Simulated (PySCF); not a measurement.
Geometry:
| atom | x (Å) | y (Å) | z (Å) |
| --- | --- | --- | --- |
| In1 | 1.096 | 1.621 | -0.966 |
| H2 | 2.684 | 2.218 | -1.208 |
| H3 | -0.458 | 2.145 | -1.480 |
| O4 | 1.241 | -0.026 | 0.166 |
| C5 | 0.285 | -0.910 | 0.649 |
| C6 | -1.150 | -0.600 | 0.270 |
| H7 | 0.530 | -1.935 | 0.300 |
| H8 | 0.356 | -0.952 | 1.756 |
| H9 | -1.839 | -1.349 | 0.691 |
| H10 | -1.461 | 0.389 | 0.646 |
| H11 | -1.285 | -0.601 | -0.825 |

Geometry: PBE0-D3(BJ)/def2-SVP; GIAO shifts from PySCF 2.14.0 with density-fitted response routines, gas phase, scalar relativity only through the core potential, averaged over equivalent atoms.

At PBE0/pcSseg-1 (def2-TZVP on In) (136 basis functions, 12 s wall time on 1 thread of an x86-64 server CPU, shared host):
```
     atoms  δ (ppm)
     H2/H3     5.97
     H7/H8     4.31
H9/H10/H11     1.36
        O4    183.3
        C5     68.1
        C6     27.6
```

δ = σ(ref) − σ, references computed at the same level: ¹H (σ = 31.27 ppm) and ¹³C (σ = 184.41 ppm) vs TMS; H2O for ¹⁷O (σ = 334.56 ppm).

Predict the values at KT2/pcSseg-1 (def2-TZVP on In) on the same geometry.

Answers


| atoms | δ at KT2/pcSseg-1 (def2-TZVP on In) | change |
| --- | --- | --- |
| H2/H3 | 6.31 | +0.34 |
| H7/H8 | 4.59 | +0.28 |
| H9/H10/H11 | 1.45 | +0.09 |
| O4 | 238.1 | +54.8 |
| C5 | 71.7 | +3.6 |
| C6 | 28.8 | +1.2 |

Scale: ¹H (σref 31.18) and ¹³C (σref 183.22) vs TMS; H2O for ¹⁷O (σref 330.66) (reference shieldings calculated alike).

The largest change is at O4 (oxygen bonded to C, In). Cost: 136 basis functions, 12 s wall time on 1 thread of an x86-64 server CPU, shared host.

In is described by an effective core potential, so it has no shielding of its own here; spin–orbit effects on the atoms bonded to it, which can be large, are absent, and the values of these neighbours are rough. Experimental scales use liquid or dissolved standards, which lie at an offset from isolated H2O (liquid H2O: subtract about 36 ppm).
